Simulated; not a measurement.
Results of a calculation; reference values are marked as such.
U20+, configuration [Xe] 4f14 5d4.

Code: a radial shooting solver on a logarithmic mesh with Libxc functionals. Model: scalar-relativistic Kohn-Sham, BLYP, spin-polarised, spherical densities, finite nucleus; open shells are filled with parallel spins first (spin-orbit coupling, left out, can overturn this in heavy ions); Fermi nuclear charge, rms radius 5.8571 fm.

Energy parts (hartree):
part                       energy
total                 -27824.5838
kinetic                32700.1045
electron-nucleus      -69253.0652
Hartree                 9184.8526
exchange-correlation    -456.4756

Orbitals (lengths in bohr, moments of r in powers of bohr; r(max) is where P^2 peaks; r(90%) holds 90 % of the orbital's charge):
orbital  occ.  eigenvalue (hartree)    r(max)      <r^2>  r(90%)      <r>
1s up       1             -4276.456  0.008131  0.0002620  0.0253  0.01366
1s down     1             -4276.456  0.008131  0.0002620  0.0253  0.01366
2s up       1             -812.7938   0.04832   0.003912  0.0896  0.05733
2s down     1             -812.7550   0.04832   0.003912  0.0896  0.05733
2p up       3             -678.5423   0.04127   0.003495  0.0874  0.05339
2p down     3             -678.5090   0.04126   0.003495  0.0874  0.05339
3s up       1             -217.0112    0.1367    0.02503   0.217   0.1478
3s down     1             -216.9944    0.1367    0.02503   0.217   0.1478
3p up       3             -179.7092    0.1394    0.02682   0.227   0.1520
3p down     3             -179.6909    0.1394    0.02682   0.227   0.1520
3d up       5             -147.2584    0.1139    0.02232   0.214   0.1382
3d down     5             -147.2290    0.1139    0.02232   0.214   0.1382
4s up       1             -66.78489    0.3040     0.1151   0.457   0.3195
4s down     1             -66.74854    0.3041     0.1151   0.457   0.3195
4p up       3             -54.54788    0.3247     0.1340   0.496   0.3437
4p down     3             -54.51348    0.3247     0.1340   0.496   0.3436
4d up       5             -42.21532    0.3274     0.1455   0.526   0.3558
4d down     5             -42.17442    0.3275     0.1453   0.525   0.3556
4f up       7             -29.16345    0.2836     0.1429   0.541   0.3500
4f down     7             -29.11906    0.2837     0.1423   0.539   0.3495
5s up       1             -26.12633    0.6238     0.4645   0.904   0.6458
5s down     1             -25.94015    0.6219     0.4621   0.902   0.6440
5p up       3             -22.08060    0.6853     0.5635   0.999   0.7106
5p down     3             -21.86881    0.6834     0.5621   0.998   0.7094
5d up       4             -17.67917    0.7527     0.6952    1.12   0.7870
5d down     0             -17.45980    0.7512     0.6972    1.12   0.7877

The highest occupied level is 5d up at -481.07 eV. The electron density at the nucleus is 6.768e+06 e/bohr^3 (large components only).

Time and hardware: the run behind this needed 0.29 s on one thread (processor not recorded).
